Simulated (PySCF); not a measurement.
A series of related compounds: `C=C(C)[P@@](=O)(O)c1ccoc1`, C7H9O3P; `C(=C([P@](C)(=O)O)F)(F)F`, C3H4F3O2P; `Cc1ccccc1[P@@](C)(=O)O`, C8H11O2P; `InChI=1S/C4H11O2PSi/c1-4(2)7(5,6)3-8/h1,3H2,2,8H3,(H,5,6)`; SMILES C=C(C)[P@@](=O)(O)C(F)(F)F, C4H6F3O2P; SMILES C[Si](C)(C)C[P@](C)(=O)O, C5H15O2PSi; `C[P@](=O)(O)c1cccc(F)c1`, C7H8FO2P; `C=C(C)[P@@](=O)(O)C(F)=C(F)F`, C5H6F3O2P; `InChI=1S/C4H9O2P/c1-4(2)7(3,5)6/h1H2,2-3H3,(H,5,6)`; `O=[P@](CC#C)(O)C(=C)C`, C6H9O2P; SMILES C=C(C)[P@](=O)(O)/C=C\C, C6H11O2P; `CCC[P@@](C)(=O)O`, C4H11O2P.

Computational details: geometry from GFN2-xTB, shielding tensors at PBE0/pcSseg-1 (GIAO), in PySCF (non-relativistic Hamiltonian, single conformer, fast rotation and ring inversion assumed for equivalent nuclei, in vacuum).

Scale: ³¹P (σ = 318.38 ppm) vs H3PO4 (reference shieldings calculated alike).

Q: How does the ³¹P shift change along the series?

A: 
| compound | change | δ (ppm) | HOMO–LUMO gap (eV) |
| --- | --- | --- | --- |
| C=C(C)[P@@](=O)(O)c1ccoc1 | CH3 replaced by 3-furyl | 14.6 | 6.44 |
| C[P@@](=O)(O)C(F)=C(F)F | isopropenyl replaced by CF=CF2 | 22.7 | 7.39 |
| Cc1ccccc1[P@@](C)(=O)O | isopropenyl replaced by o-tolyl | 32.2 | 6.52 |
| C=C(C)[P@@](=O)(O)C[SiH3] | CH3 replaced by CH2SiH3 | 33.7 | 7.37 |
| C=C(C)[P@@](=O)(O)C(F)(F)F | CH3 replaced by CF3 | 12.1 | 7.34 |
| C[Si](C)(C)C[P@](C)(=O)O | isopropenyl replaced by CH2SiMe3 | 40.8 | 8.63 |
| C[P@](=O)(O)c1cccc(F)c1 | isopropenyl replaced by 3-FC6H4 | 28.3 | 6.42 |
| C=C(C)[P@@](=O)(O)C(F)=C(F)F | CH3 replaced by CF=CF2 | 15.3 | 6.79 |
| C=C(C)[P@@](C)(=O)O | base | 30.8 | 7.45 |
| C#CC[P@@](=O)(O)C(=C)C | CH3 replaced by propargyl | 25.8 | 6.99 |
| C=C(C)[P@](=O)(O)/C=C\C | CH3 replaced by propenyl | 22.7 | 6.78 |
| CCC[P@@](C)(=O)O | isopropenyl replaced by nPr | 44.6 | 8.73 |

Time and hardware: 12 timed runs behind this (PBE0/pcSseg-1 NMR shielding; inputs of 13 to 24 atoms) took 37 s to 2.4 min of wall time each (median 72 s), on one thread of Arm Neoverse V1 or Arm Neoverse V2 (where recorded). Some hosts were shared, so the times are rough.
